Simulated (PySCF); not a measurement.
**Electron correlation in Sb⁻ (antimony, charge -1)**

[Kr] 4d10 5s2 5p4, high-spin 3P determinant. All numbers are calculated (PySCF 2.14, no relativity, point nucleus, in dyall-av2z). Frozen: [Kr] 4d10; 6 electrons correlated; the 62 highest virtual orbitals of each spin left out.

```
  level  correlation energy (mhartree)
   CCSD                         -84.75
    (T)                          -2.61
CCSD(T)                         -87.36
```

Diagnostics: T1 = 0.014, D1 = 0.0326, largest double amplitude 0.053.

Question: Is a single reference adequate?

Answer: Yes, within this model without spin-orbit coupling: T1 lies below 0.03 and no double amplitude reaches 0.07.
